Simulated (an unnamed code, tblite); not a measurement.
Cost and result up the ladder for GeEt2Me2 (C6H16Ge) (23 atoms). The state is a singlet with charge 0. Geometry: r2SCAN-D4/def2-SVP.

```csv
atom,x (Å),y (Å),z (Å)
Ge1,-0.241,0.116,0.331
C2,0.255,1.984,-0.041
C3,1.668,2.157,-0.598
H4,0.137,2.556,0.897
H5,-0.492,2.398,-0.743
H6,1.912,3.215,-0.792
H7,2.429,1.771,0.100
H8,1.799,1.616,-1.551
C9,-0.226,-0.922,-1.342
C10,-0.634,-2.385,-1.166
H11,0.788,-0.856,-1.776
H12,-0.897,-0.417,-2.059
H13,-0.612,-2.940,-2.119
H14,0.038,-2.913,-0.468
H15,-1.657,-2.476,-0.762
C16,-2.035,0.062,1.122
H17,-2.322,-0.968,1.384
H18,-2.785,0.460,0.420
H19,-2.070,0.669,2.041
C20,1.044,-0.665,1.590
H21,0.740,-1.683,1.880
H22,1.110,-0.056,2.506
H23,2.050,-0.724,1.145
```

The unnamed code on 2 threads of AMD EPYC 7R13 on a shared host and a share (18 GiB) of an NVIDIA H100 80GB HBM3; xTB runs through tblite on one thread. Times are rough, summed over both states, and most runs start from the orbitals of an earlier one. PBE0-D4/def2-TZVP serves as the yardstick here, not as an exact answer. The other state is a triplet.

The xTB rows come from tblite. HOMO above LUMO, or a gap near zero within one spin, warns that the state may not be the lowest or that an electron is smeared out.

xTB has no spin-polarisation term.

```csv
level,functions,wall time,vertical triplet (eV),difference from PBE0-D4/def2-TZVP (eV),remarks
GFN2-xTB,49,–,8.76,1.61,–
GFN1-xTB,65,–,7.16,0.01,–
PBE-D4/def2-TZVP,330,22 s,6.57,-0.58,gap within one spin near zero (triplet)
r2SCAN-D4/def2-TZVP,330,24 s,6.95,-0.19,–
PBE0-D4/def2-TZVP (with forces),330,35 s,7.15,0.00,–
```
